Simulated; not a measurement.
Reaction (substitution at a C–Te bond): `[SiH3]C[Te][SiH3]` + arsine → `[SiH3]C[AsH2]` + `[SiH3][TeH]`

Isolated molecules relaxed with PBE0-D4/def2-TZVP; ΔE leaves out vibrations. CBS: MP2 limit from def2 TZ/QZ plus the TZ coupled-cluster correction, frozen cores. DFT in def2-TZVPP. B3LYP here is the variant with VWN-RPA as its local correlation; programs differ in this. HSE06 is defined as in plane-wave codes. def2 core potentials past Kr. For As, Te outer-core shells are correlated without core-valence functions, which leaves a few kJ/mol of doubt a bond. Scalar relativity is left out up to krypton. One conformer a species, not always the lowest.

```json
{"level": "LDA (SPW92)", "ΔE (kJ/mol)": "-7.7", "difference from CCSD(T)/CBS": "-5.1"}
{"level": "PBE-D4", "ΔE (kJ/mol)": "-4.5", "difference from CCSD(T)/CBS": "-1.9"}
{"level": "revPBE-D4", "ΔE (kJ/mol)": "-3.9", "difference from CCSD(T)/CBS": "-1.3"}
{"level": "BLYP-D4", "ΔE (kJ/mol)": "-2.1", "difference from CCSD(T)/CBS": "0.5"}
{"level": "r2SCAN-D4", "ΔE (kJ/mol)": "-7.4", "difference from CCSD(T)/CBS": "-4.8"}
{"level": "B97M-V", "ΔE (kJ/mol)": "-8.5", "difference from CCSD(T)/CBS": "-5.9"}
{"level": "PBE0-D4", "ΔE (kJ/mol)": "-6.9", "difference from CCSD(T)/CBS": "-4.3"}
{"level": "B3LYP-D4", "ΔE (kJ/mol)": "-4.4", "difference from CCSD(T)/CBS": "-1.8"}
{"level": "r2SCAN0-D4", "ΔE (kJ/mol)": "-9.0", "difference from CCSD(T)/CBS": "-6.4"}
{"level": "HSE06-D4", "ΔE (kJ/mol)": "-6.9", "difference from CCSD(T)/CBS": "-4.3"}
{"level": "BHLYP-D4", "ΔE (kJ/mol)": "-5.8", "difference from CCSD(T)/CBS": "-3.2"}
{"level": "CAM-B3LYP-D4", "ΔE (kJ/mol)": "-8.2", "difference from CCSD(T)/CBS": "-5.6"}
{"level": "ωB97X-V", "ΔE (kJ/mol)": "-8.9", "difference from CCSD(T)/CBS": "-6.3"}
{"level": "ωB97M-V", "ΔE (kJ/mol)": "-8.2", "difference from CCSD(T)/CBS": "-5.6"}
{"level": "B2PLYP", "ΔE (kJ/mol)": "-9.4", "difference from CCSD(T)/CBS": "-6.8"}
{"level": "PBE-QIDH", "ΔE (kJ/mol)": "-9.9", "difference from CCSD(T)/CBS": "-7.3"}
{"level": "PBE", "ΔE (kJ/mol)": "-9.0", "difference from CCSD(T)/CBS": "-6.4"}
{"level": "revPBE", "ΔE (kJ/mol)": "-10.5", "difference from CCSD(T)/CBS": "-7.9"}
{"level": "BLYP", "ΔE (kJ/mol)": "-10.5", "difference from CCSD(T)/CBS": "-7.9"}
{"level": "r2SCAN", "ΔE (kJ/mol)": "-8.7", "difference from CCSD(T)/CBS": "-6.1"}
{"level": "PBE0", "ΔE (kJ/mol)": "-11.2", "difference from CCSD(T)/CBS": "-8.6"}
{"level": "B3LYP", "ΔE (kJ/mol)": "-11.7", "difference from CCSD(T)/CBS": "-9.1"}
{"level": "r2SCAN0", "ΔE (kJ/mol)": "-10.7", "difference from CCSD(T)/CBS": "-8.1"}
{"level": "HSE06", "ΔE (kJ/mol)": "-11.1", "difference from CCSD(T)/CBS": "-8.5"}
{"level": "BHLYP", "ΔE (kJ/mol)": "-13.6", "difference from CCSD(T)/CBS": "-11.0"}
{"level": "CAM-B3LYP", "ΔE (kJ/mol)": "-13.0", "difference from CCSD(T)/CBS": "-10.4"}
{"level": "RPA@PBE/def2-TZVPP", "ΔE (kJ/mol)": "-7.4", "difference from CCSD(T)/CBS": "-4.8"}
{"level": "HF/def2-SVP", "ΔE (kJ/mol)": "-19.0", "difference from CCSD(T)/CBS": "-16.4"}
{"level": "MP2/def2-SVP", "ΔE (kJ/mol)": "-8.8", "difference from CCSD(T)/CBS": "-6.2"}
{"level": "CCSD/def2-SVP", "ΔE (kJ/mol)": "-10.6", "difference from CCSD(T)/CBS": "-8.0"}
{"level": "CCSD(T)/def2-SVP", "ΔE (kJ/mol)": "-9.0", "difference from CCSD(T)/CBS": "-6.4"}
{"level": "HF/def2-TZVPP", "ΔE (kJ/mol)": "-17.6", "difference from CCSD(T)/CBS": "-15.0"}
{"level": "MP2/def2-TZVPP", "ΔE (kJ/mol)": "-6.0", "difference from CCSD(T)/CBS": "-3.4"}
{"level": "CCSD/def2-TZVPP", "ΔE (kJ/mol)": "-10.8", "difference from CCSD(T)/CBS": "-8.2"}
{"level": "CCSD(T)/def2-TZVPP", "ΔE (kJ/mol)": "-8.2", "difference from CCSD(T)/CBS": "-5.6"}
{"level": "HF/def2-QZVPP", "ΔE (kJ/mol)": "-17.0", "difference from CCSD(T)/CBS": "-14.4"}
{"level": "MP2/def2-QZVPP", "ΔE (kJ/mol)": "-2.6", "difference from CCSD(T)/CBS": "0.0"}
{"level": "HF/CBS(def2)", "ΔE (kJ/mol)": "-16.9", "difference from CCSD(T)/CBS": "-14.3"}
{"level": "MP2/CBS(def2)", "ΔE (kJ/mol)": "-0.4", "difference from CCSD(T)/CBS": "2.2"}
{"level": "CCSD/CBS(def2)", "ΔE (kJ/mol)": "-5.2", "difference from CCSD(T)/CBS": "-2.6"}
{"level": "CCSD(T)/CBS", "ΔE (kJ/mol)": "-2.6", "difference from CCSD(T)/CBS": "0"}
```

Largest T1 diagnostic among the species: 0.011.

The D4 term adds +7.3 kJ/mol with B3LYP and +4.3 kJ/mol with PBE0; it sums over pairs of atoms, weighted by their polarisabilities, and B3LYP, whose exchange is more repulsive, gets the larger term. In def2-TZVPP, CCSD(T) changes the Hartree–Fock value by +9.4 kJ/mol (the triples alone add +2.6 kJ/mol) and MP2 changes it by +11.6 kJ/mol. From BLYP to BHLYP (50 % exact exchange), in def2-TZVPP and without D4, ΔE moves by −3.2 kJ/mol.

CCSD(T)/CBS has its own doubt, a few kJ/mol and more with outer-core shells, so smaller differences from it don't rank the levels.

Wall-clock times of runs on species here (4 to 12 atoms): revPBE-D4/def2-TZVPP single point (4 runs), 0.25 to 3.1 s each on 2 to 4 threads; PBE0-D4/def2-TZVPP single point (4 runs), 0.35 to 5.5 s each on 2 to 4 threads; CCSD(T)/def2-SVP single point (4 runs), 0.25 to 7 s each on 2 to 4 threads; wB97X-V/def2-TZVPP single point (4 runs), 0.8 to 13 s each on 2 to 4 threads; PBE0-D4/def2-TZVP relaxation (4 runs), 1.4 to 80 s each on 2 to 4 threads; CCSD(T)/def2-QZVPP single point, 2.5 min on 2 threads. They ran on AMD EPYC 7B13 or Arm Neoverse V1 (where recorded). Some hosts were shared, so the times are rough. The program was a development build.
